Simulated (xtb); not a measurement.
xtb input (GFN2-xTB):

```bash
xtb mol.xyz --gfn 2 --sp --chrg 0 --uhf 1
```
mol.xyz:
```
14

C      1.89428784     0.15471199    -0.87438666
C      1.17595150     0.91917574     0.02036565
C      0.01910744     0.55204153     0.68973425
C     -0.69551261    -0.75074187     0.55317062
C     -1.98704153    -0.62495429    -0.27073452
H      2.78792719     0.54354564    -1.34115268
H      1.59751187    -0.84970255    -1.14313423
H      1.55127151     1.91821804     0.22296279
H     -0.43978595     1.28722678     1.34243776
H     -0.95094912    -1.12604674     1.54995801
H     -0.04704815    -1.50076067     0.09761285
H     -2.66699847     0.10308064     0.17608268
H     -1.76477763    -0.29407036    -1.28635128
H     -2.50790692    -1.58288954    -0.32731182
```

End of the output:

```
         :::::::::::::::::::::::::::::::::::::::::::::::::::::
         ::                     SUMMARY                     ::
         :::::::::::::::::::::::::::::::::::::::::::::::::::::
         :: total energy             -15.203591879812 Eh    ::
         :: gradient norm              0.013144766369 Eh/a0 ::
         :: HOMO-LUMO gap              4.065569189039 eV    ::
         ::.................................................::
         :: SCC energy               -15.457886502737 Eh    ::
         :: -> isotropic ES            0.002598458835 Eh    ::
         :: -> anisotropic ES          0.004610394376 Eh    ::
         :: -> anisotropic XC          0.012648743945 Eh    ::
         :: -> dispersion             -0.007216986230 Eh    ::
         :: repulsion energy           0.254294622925 Eh    ::
         :: add. restraining           0.000000000000 Eh    ::
         :: total charge              -0.000000000000 e     ::
         :::::::::::::::::::::::::::::::::::::::::::::::::::::

           -------------------------------------------------
          |                Property Printout                |
           -------------------------------------------------

    * Orbital Energies and Occupations

         #    Occupation            Energy/Eh            Energy/eV
      -------------------------------------------------------------
         1        2.0000           -0.6211508             -16.9024
       ...           ...                  ...                  ...
         3        2.0000           -0.5819310             -15.8351
         4        2.0000           -0.5651783             -15.3793
         5        2.0000           -0.5281732             -14.3723
         6        2.0000           -0.5166117             -14.0577
         7        2.0000           -0.4939824             -13.4419
         8        2.0000           -0.4884763             -13.2921
         9        2.0000           -0.4703830             -12.7998
        10        2.0000           -0.4569956             -12.4355
        11        2.0000           -0.4482017             -12.1962
        12        2.0000           -0.4282207             -11.6525
        13        2.0000           -0.4210827             -11.4582
        14        2.0000           -0.4201715             -11.4334
        15        1.0000           -0.3135952              -8.5334 (HOMO)
        16                         -0.1641883              -4.4678 (LUMO)
        17                          0.1032041               2.8083
        18                          0.1174441               3.1958
        19                          0.1286561               3.5009
        20                          0.1393026               3.7906
        21                          0.1652729               4.4973
        22                          0.1802272               4.9042
        23                          0.1888616               5.1392
        24                          0.2341152               6.3706
        25                          0.2667097               7.2575
        26                          0.2896332               7.8813
       ...                                ...                  ...
        29                          0.5694232              15.4948
      -------------------------------------------------------------
                  HL-Gap            0.1494069 Eh            4.0656 eV
             Fermi-level           -0.3028875 Eh           -8.2420 eV

     #   Z          covCN         q      C6AA      α(0)
     1   6 C        2.837    -0.094    30.340     9.027
     2   6 C        2.887    -0.028    28.693     8.782
     3   6 C        2.892    -0.041    29.025     8.833
     4   6 C        3.801    -0.049    21.455     6.595
     5   6 C        3.750    -0.096    22.397     6.749
     6   1 H        0.926     0.032     2.563     2.504
     7   1 H        0.925     0.035     2.520     2.482
     8   1 H        0.925     0.028     2.608     2.525
     9   1 H        0.925     0.027     2.629     2.536
    10   1 H        0.924     0.038     2.473     2.460
    11   1 H        0.924     0.041     2.438     2.442
    12   1 H        0.924     0.035     2.516     2.480
    13   1 H        0.924     0.037     2.494     2.469
    14   1 H        0.924     0.035     2.513     2.479

 Mol. C6AA /au·bohr⁶  :       1590.199913
 Mol. C8AA /au·bohr⁸  :      35072.735768
 Mol. α(0) /au        :         62.363356

Wiberg/Mayer (AO) data.
largest (>0.10) Wiberg bond orders for each atom

 ---------------------------------------------------------------------------
     #   Z sym  total        # sym  WBO       # sym  WBO       # sym  WBO
 ---------------------------------------------------------------------------
     1   6 C    3.766 --     2 C    1.535     6 H    0.983     7 H    0.976
                             3 C    0.227
     2   6 C    3.993 --     1 C    1.535     3 C    1.459     8 H    0.966
     3   6 C    3.764 --     2 C    1.459     4 C    1.050     9 H    0.973
                             1 C    0.227
     4   6 C    3.997 --     3 C    1.050     5 C    0.986    11 H    0.971
                            10 H    0.960
     5   6 C    3.995 --    13 H    0.989    12 H    0.988     4 C    0.986
                            14 H    0.986
     6   1 H    0.999 --     1 C    0.983
     7   1 H    0.999 --     1 C    0.976
     8   1 H    0.999 --     2 C    0.966
     9   1 H    0.999 --     3 C    0.973
    10   1 H    0.998 --     4 C    0.960
    11   1 H    0.998 --     4 C    0.971
    12   1 H    0.999 --     5 C    0.988
    13   1 H    0.999 --     5 C    0.989
    14   1 H    0.998 --     5 C    0.986
 ---------------------------------------------------------------------------

Topologies differ in total number of bonds
Writing topology from bond orders to xtbtopo.mol

molecular dipole:
                 x           y           z       tot (Debye)
 q only:       -0.179      -0.106       0.043
   full:       -0.195      -0.099       0.046       0.568
molecular quadrupole (traceless):
                xx          xy          yy          xz          yz          zz
 q only:       -0.012       0.324       0.316      -0.148       0.162      -0.304
  q+dip:       -0.246       0.833       1.174      -2.047       1.121      -0.928
   full:       -0.170       0.528       0.709      -0.914       0.520      -0.539

           -------------------------------------------------
Note: The following floating-point exceptions are signalling: IEEE_UNDERFLOW_FLAG IEEE_DENORMAL
normal termination of xtb
          | TOTAL ENERGY              -15.203591879812 Eh   |
          | GRADIENT NORM               0.013144766369 Eh/α |
          | HOMO-LUMO GAP               4.065569189039 eV   |
           -------------------------------------------------

------------------------------------------------------------------------
------------------------------------------------------------------------
 total:
 SCF:
```
